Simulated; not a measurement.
All-electron atom: Rf+ in [Rn] 5f14 6d1 7s1 7d1 (not the ground configuration). Method: Dirac Kohn-Sham, PBEsol, spin-unpolarised, spherical densities, finite nucleus; open shells are shared between the two j in proportion to 2j + 1; Fermi nuclear charge, rms radius 5.95 fm (estimated from 0.836 A^(1/3) + 0.57 fm); computed with a radial shooting solver on a logarithmic mesh with Libxc functionals.

Radial electron density D(r) = 4 pi r^2 rho(r):

```
   r/bohr * D(r) (the largest magnitude, 207, reaches the edge; | marks zero)
0.0005732 |     *
0.0008085 |         *
 0.001141 |             *
 0.001596 |                   *
 0.002251 |                           *
  0.00315 |                                   *
 0.004444 |                                          *
 0.006268 |                                             *
 0.008771 |                                            *
  0.01237 |                                        *
  0.01731 |                                        *
  0.02442 |                                               *
  0.03445 |                                                      *
  0.04821 |                                                *
    0.068 |                                             *
  0.09515 |                                                      *
   0.1342 |                                            *
   0.1893 |                                     *
   0.2649 |                                       *
   0.3737 |                    *
   0.5229 |               *
   0.7377 |            *
    1.041 |      *
    1.456 |  *
    2.054 |*
    2.874 *
    4.054 *
    5.719 *
    8.002 *
    11.29 *
     15.8 *
```

D(r) has 6 maxima, at r = 0.00679, 0.0350, 0.0990, 0.239, 0.540, 6.10 bohr, and minima at 0.0151, 0.0613, 0.173, 0.491, 5.28 bohr, inside which lie 2.16, 10.69, 30.41, 64.08, 102.18 electrons.

Run time: the calculation behind this took 0.26 s on one thread (processor not recorded).
